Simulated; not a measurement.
Results of a calculation; reference values are marked as such.
The cobalt ion Co10+, 17 electrons, occupied as [Ne] 3s2 3p5.

Code: a radial shooting solver on a logarithmic mesh with Libxc functionals. Model: non-relativistic Kohn-Sham, LB94 model potential, spin-polarised, spherical densities, point nucleus; open shells are filled with parallel spins first.

Energy parts (hartree):
part                   energy
kinetic            1347.41113
electron-nucleus  -3038.12240
Hartree             397.43571
(The LB94 potential has no energy functional, so no total or exchange-correlation energy is given.)

Orbitals (lengths in bohr, moments of r in powers of bohr; r(max) is where P^2 peaks; r(90%) holds 90 % of the orbital's charge):
| orbital | occ. | eigenvalue (hartree) | r(max) | r(90%) |
|---|---|---|---|---|
| 1s down | 1 | -288.8464 | 0.03750 | 0.101 |
| 1s up | 1 | -288.8426 | 0.03750 | 0.101 |
| 2s up | 1 | -43.34926 | 0.2159 | 0.396 |
| 2s down | 1 | -43.34117 | 0.2160 | 0.396 |
| 2p up | 3 | -39.10718 | 0.1729 | 0.366 |
| 2p down | 3 | -39.08776 | 0.1730 | 0.366 |
| 3s up | 1 | -12.52515 | 0.6413 | 1.03 |
| 3s down | 1 | -12.46712 | 0.6405 | 1.03 |
| 3p up | 3 | -11.20939 | 0.6316 | 1.05 |
| 3p down | 2 | -11.15600 | 0.6304 | 1.05 |

The highest occupied level is 3p down at -303.57 eV. Summed over all electrons, <r^2> = 4.532 bohr^2, which gives a Langevin (diamagnetic) susceptibility term of -3.59 x 10^-6 cm^3/mol. The density falls to 0.001 e/bohr^3 at r = 1.80 bohr. Spin moment in Bohr magnetons: 1. The spin density at the nucleus is 0.075 e/bohr^3 (1s -0.369, 2s 1.049, 3s -0.605), a Fermi contact field of 3.92 T. The electron density at the nucleus is 1.342e+04 e/bohr^3. For comparison, the ionisation energy in NIST's Atomic Spectra Database is 305.3 eV (semi-empirical). In exact Kohn-Sham theory the highest level is minus the ionisation energy, but local and semilocal functionals leave it too shallow, through self-interaction and a potential that decays too fast; potentials with the right tail come closer.

Timing: the run behind this took 0.13 s of wall time on one thread (processor not recorded).
